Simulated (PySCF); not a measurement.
C$_{3}$H$_{9}$In, charge +2, singlet, at a GFN2-xTB geometry of the parent state (such geometries of metal compounds can be far from the true shape) (a state made from the parent by changing its charge) (all electrons, no relativity). This is trimethylindium less two electrons, run as a closed-shell singlet only. The top In–C bonding orbitals of the nearly threefold-symmetric parent are almost degenerate, so a triplet, which was not tried, may lie lower, and the closed shell makes the methyl groups' charges unequal.

Here is a job for PySCF.
```python
from pyscf import gto, scf, dft

mol = gto.M(
    atom='''
In   -0.00027071    0.00058834   -0.00069908
C    -1.54741402   -1.60362658   -0.25516667
H    -1.47645898   -2.03150186   -1.25510468
H    -2.54532539   -1.18425536   -0.13021367
H    -1.39904443   -2.39480853    0.47847392
C    -0.16211960    1.91699700   -1.15548571
H     0.80256149    2.17280153   -1.59247574
H    -0.46352417    2.72452625   -0.48838330
H    -0.90066120    1.82322629   -1.95032013
C     1.71103614   -0.31596421    1.41393740
H     2.33646867    0.57422770    1.46297261
H     2.31750483   -1.15712290    1.07865522
H     1.33272866   -0.54035921    2.41094086
''',
    basis='sto-3g',
    charge=2,
    verbose=4,
)

mf = dft.RKS(mol)
mf.xc = 'b3lyp'
mf.kernel()
```

Q: What is the computed total energy (B3LYP/STO-3G in PySCF)?

A: -5802.4114 Eh

Q: What Mulliken (on the basis functions themselves) charges in atom order does B3LYP/STO-3G give?

A: In1 1.28, C2 -0.27, H3 0.21, H4 0.21, H5 0.21, C6 -0.34, H7 0.18, H8 0.17, H9 0.17, C10 -0.34, H11 0.19, H12 0.17, H13 0.17

Q: Give the number of basis functions at the level B3LYP/STO-3G.

A: 51

Q: What nuclear repulsion energy does B3LYP/STO-3G give?

A: 351.0824 Eh

Q: What HOMO energy does B3LYP/STO-3G give?

A: -17.10 eV

Q: What HOMO-LUMO gap does B3LYP/STO-3G give?

A: 0.38 eV
